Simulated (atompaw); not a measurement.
**Pseudopotential generation for promethium: PAW (atompaw), PBE, scalar-relativistic.**

Input for atompaw 4.2.0.5:

```
Pm 61
GGA-PBE scalarrelativistic loggrid 2001 logderivrange -6 5 276
6 6 5 4 0 0
6 0 0
6 1 0
5 2 0
4 3 5
0 0 0
c
c
c
c
v
v
c
c
c
v
v
c
c
v
v
3
3.00 2.90 2.40 1.50
n
n
y
2.9
n
y
0.25
n
custom polynom gramschmidtortho sinc
4 -0.5 troulliermartins
1.90
2.50
3.00
3.00
3.00
3.00
1.40
1.40
PWSCFOUT
UPFDX 0.0125d0 UPFXMIN -7.d0 UPFZMESH 61.d0
END
```

Command:

```bash
atompaw < Pm.input > Pm.log
```

Resulting log (summary file):

```
Completed calculations for Pm (AE)

 Exchange-correlation type: GGA, Perdew-Burke-Ernzerhof

 Radial integration grid is logarithmic
 r0 =   1.1058793E-04 h =   6.7458638E-03   n =      2001 rmax =   8.0000000E+01

 Scalar relativistic calculation

 AEatom converged in  30 iterations
   nz     =  61.00
   delta  =       1.067335665862E-15

 All Electron Orbital energies:
  n  l      occupancy      energy
  1  0      2.0000000E+00 -3.3102072E+03
  2  0      2.0000000E+00 -5.3899847E+02
  3  0      2.0000000E+00 -1.1828199E+02
  4  0      2.0000000E+00 -2.4284143E+01
  5  0      2.0000000E+00 -4.0460386E+00
  6  0      0.0000000E+00 -9.9871555E-01
  2  1      6.0000000E+00 -4.8141664E+02
  3  1      6.0000000E+00 -1.0020422E+02
  4  1      6.0000000E+00 -1.8353874E+01
  5  1      6.0000000E+00 -2.6293214E+00
  6  1      0.0000000E+00 -7.1424642E-01
  3  2      1.0000000E+01 -7.5439252E+01
  4  2      1.0000000E+01 -9.9808129E+00
  5  2      0.0000000E+00 -9.9988793E-01
  4  3      5.0000000E+00 -1.1164966E+00

 Total energy
   Total                    :   -20039.89602480501344

 ---
 Completed calculations for Pm (SC)

 Exchange-correlation type: GGA, Perdew-Burke-Ernzerhof

 Radial integration grid is logarithmic
 r0 =   1.1058793E-04 h =   6.7458638E-03   n =      2001 rmax =   8.0000000E+01

 Scalar relativistic calculation

 SCatom converged in   4 iterations
   nz     =  61.00
   delta  =       6.365889823988E-17

 Valence Electron Orbital energies:
  n  l      occupancy      energy
   5  0      2.0000000E+00 -4.0460386E+00
   6  0      0.0000000E+00 -9.9871555E-01
   5  1      6.0000000E+00 -2.6293214E+00
   6  1      0.0000000E+00 -7.1424642E-01
   5  2      0.0000000E+00 -9.9988793E-01
   4  3      5.0000000E+00 -1.1164966E+00

 Total energy
   Total                    :   -20039.89602479312816
   Valence                  :     -567.64778828048657

 PAW parameters:
       lmax =            3
         rc =    3.0147036244253580
        irc =         1515
   rc_shape =    2.9147118016843407
    rc_vloc =    2.4130195122815716
    rc_core =    1.5047710287959686
   Vloc: Norm-conserving Troullier-Martins with l= 4;e=  -5.0000E-01
   Projector type: polynomial pseudization + Gram-Schmidt ortho.
   Sinc^2 compensation charge shape zeroed at   2.9147E+00

 Number of basis functions     8
 No.   n  nodes  l      Energy         Cp coeff         Occ
  1    5    4    0   -0.4046039E+01  0.1000000E+01  0.2000000E+01
  2    6    5    0   -0.9987155E+00  0.9312414E-01  0.0000000E+00
  3    5    3    1   -0.2629321E+01  0.1000000E+01  0.6000000E+01
  4    6    4    1   -0.7142464E+00  0.1736138E+01  0.0000000E+00
  5    5    2    2   -0.9998879E+00  0.1000000E+01  0.0000000E+00
  6  999    3    2    0.2900000E+01  0.4519067E+01  0.0000000E+00
  7    4    0    3   -0.1116497E+01  0.1000000E+01  0.5000000E+01
  8  999    1    3    0.2500000E+00 -0.2669118E-01  0.0000000E+00

 Eigenvalues of overlap operator (in the basis of projectors):
    1        4.50016445E-01
    2        6.33474018E-01
    3        7.34622924E-01
    4        1.76041235E+00
    5        2.42861202E+00
    6        2.50620353E+01
    7        4.71214641E+02
    8        6.45417793E+02

 Orbital leakage outside PAW augmentation regions
   orb  is_core?  %out_of_sphere
   1 0    T           0.00
   2 0    T           0.00
   3 0    T           0.00
   4 0    T           0.00
   5 0    F           0.56
   6 0    F          69.99
   2 1    T           0.00
   3 1    T           0.00
   4 1    T           0.00
   5 1    F           2.74
   6 1    F          86.22
   3 2    T          -0.00
   4 2    T           0.00
   5 2    F          28.64
   4 3    F           1.39

 Summary of PAW energies
   Total valence energy     :   -567.64778696435462
   Smooth energy            :      0.97409869774968
   One center               :   -568.62188566210432
   Smooth kinetic           :     38.42008541421605
   Vloc energy              :    -27.57610146624335
   Smooth exch-corr         :    -12.36782096926878
   One-center xc            :   -444.33195644299622
```

The run took about 5.6 s on one core of a shared server CPU.
